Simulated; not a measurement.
Relaxation of a periodic cell of 33 atoms, PtC32 (surface graphene monolayer, adsorbate Pt), to a largest force component of 0.03 eV/Å in at most 60 steps.

Theory: DFT PBE, scalar-relativistic, plane waves, PAW. Settings: cutoff 420 eV, k mesh 2x2x1, gaussian smearing 0.05 eV, no spin polarisation.

```xyz
33
Lattice="9.8640 0.0000 0.0000 -4.9320 8.5425 0.0000 0.0000 0.0000 12.0000" Properties=species:S:1:pos:R:3:forces:R:3
C 0.000 0.000 1.000 -0.08 0.05 0.01
C 1.233 0.712 1.000 0.00 0.13 0.00
C -1.233 2.136 1.000 0.03 0.09 0.00
C 0.000 2.847 1.000 -0.05 -0.26 -0.15
C -2.466 4.271 1.000 0.10 0.00 -0.01
C -1.233 4.983 1.000 -0.28 0.06 -0.17
C -3.699 6.407 1.000 0.00 -0.09 0.02
C -2.466 7.119 1.000 0.11 -0.06 0.00
C 2.466 0.000 1.000 0.08 0.05 0.01
C 3.699 0.712 1.000 -0.08 -0.04 0.01
C 1.233 2.136 1.000 -0.01 -0.11 -0.17
C 2.466 2.847 1.000 0.06 -0.19 -0.15
C 0.000 4.271 1.000 -0.88 -0.50 0.45
C 1.233 4.983 1.000 0.03 -0.06 1.41
C -1.233 6.407 1.000 -0.10 0.07 -0.20
C 0.000 7.119 1.000 -0.26 0.23 -0.16
C 4.932 0.000 1.000 0.05 -0.09 -0.01
C 6.165 0.712 1.000 0.00 0.03 0.01
C 3.699 2.136 1.000 -0.02 0.08 0.00
C 4.932 2.847 1.000 0.01 -0.01 0.01
C 2.466 4.271 1.000 0.91 -0.52 0.35
C 3.699 4.983 1.000 0.21 0.03 -0.16
C 1.233 6.407 1.000 0.00 0.98 0.55
C 2.466 7.119 1.000 0.26 0.21 -0.15
C 7.398 0.000 1.000 -0.06 -0.08 -0.01
C 8.631 0.712 1.000 0.08 -0.04 0.01
C 6.165 2.136 1.000 0.01 -0.01 -0.01
C 7.398 2.847 1.000 -0.01 -0.02 0.01
C 4.932 4.271 1.000 -0.09 -0.01 0.00
C 6.165 4.983 1.000 0.00 0.08 0.01
C 3.699 6.407 1.000 0.09 0.08 -0.19
C 4.932 7.119 1.000 -0.11 -0.06 0.00
Pt 1.191 5.052 3.180 0.02 -0.01 -1.31
```

Task: Where does it end, and by what steps?

Result: The run converged. Limits of this set-up: slab without dipole correction, a typed lattice constant that wasn't relaxed here. After 7 steps the energy has fallen by 0.420 eV; Pt33 moved furthest, 0.63 Å.

```json
{"step": "0", "energy less start (eV)": "0.0000", "largest force component (eV/Å)": "1.408", "accepted": "yes"}
{"step": "1", "energy less start (eV)": "-0.2212", "largest force component (eV/Å)": "0.679", "accepted": "yes"}
{"step": "2", "energy less start (eV)": "-0.2498", "largest force component (eV/Å)": "0.292", "accepted": "yes"}
{"step": "3", "energy less start (eV)": "-0.2842", "largest force component (eV/Å)": "0.467", "accepted": "yes"}
{"step": "4", "energy less start (eV)": "-0.3386", "largest force component (eV/Å)": "0.699", "accepted": "yes"}
{"step": "5", "energy less start (eV)": "-0.4161", "largest force component (eV/Å)": "0.095", "accepted": "yes"}
{"step": "6", "energy less start (eV)": "-0.4195", "largest force component (eV/Å)": "0.031", "accepted": "yes"}
{"step": "7", "energy less start (eV)": "-0.4196", "largest force component (eV/Å)": "0.003", "accepted": "yes"}
```

```xyz
33
Lattice="9.8640 0.0000 0.0000 -4.9320 8.5425 0.0000 0.0000 0.0000 12.0000" Properties=species:S:1:pos:R:3
C -0.001 -0.017 0.950
C 1.232 0.696 0.955
C -1.237 2.115 0.960
C -0.006 2.824 1.004
C -2.469 4.251 0.939
C -1.237 4.959 0.994
C -3.700 6.388 0.921
C -2.468 7.100 0.939
C 2.465 -0.017 0.949
C 3.695 0.693 0.960
C 1.232 2.115 0.994
C 2.469 2.824 1.004
C -0.021 4.238 1.081
C 1.232 4.943 1.254
C -1.237 6.392 0.994
C -0.021 7.113 1.082
C 4.926 -0.016 1.005
C 6.164 0.693 0.994
C 3.700 2.115 0.960
C 4.931 2.826 0.950
C 2.484 4.238 1.081
C 3.701 4.959 0.994
C 1.232 6.408 1.254
C 2.484 7.113 1.082
C 7.401 -0.016 1.005
C 8.632 0.693 0.960
C 6.164 2.113 0.956
C 7.397 2.826 0.950
C 4.932 4.251 0.939
C 6.164 4.963 0.922
C 3.701 6.392 0.995
C 4.932 7.100 0.939
Pt 1.231 5.675 3.213
```

Whether the end is a true minimum wasn't checked by a vibrational analysis.

Run time: 87 s on 2 threads of Arm Neoverse V1, on a shared host, peak memory 1.7 GiB.
